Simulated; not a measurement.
Spin states of [BH2]+, started from a rough xTB geometry. Each multiplicity (1, 3) was relaxed separately, from its own PBE0/def2-TZVP geometry; that of the singlet:

```xyz
3

B      0.0000     0.0000     0.0000
H     -1.1787    -0.0118     0.0347
H      1.1787     0.0117    -0.0347
```

Charge 1. Energies are electronic, without zero-point terms. Only these multiplicities were tried. The multiplicity alone is fixed; the spatial state is the one that the search reached.

Q: What spin state does frozen-core CCSD(T)/def2-TZVP (unrestricted) prefer here?

A: Singlet < triplet. The singlet lies lowest; the triplet follows 96.1 kcal/mol above it.

```csv
state,ΔE (kcal/mol),<S²> of the reference,point group,bonding,Hessian
singlet,0.0,0.00,D∞h,"same bonds, linear",minimum
triplet,96.1,2.01,C2v,"same bonds, bent, 69°, with the ligands H···H only 1.47 Å apart",minimum
```

- singlet: distances B1–H2 1.177 Å, B1–H3 1.177 Å; angles at B1 180°.
- triplet: distances B1–H2 1.292 Å, B1–H3 1.292 Å; angles at B1 69°.
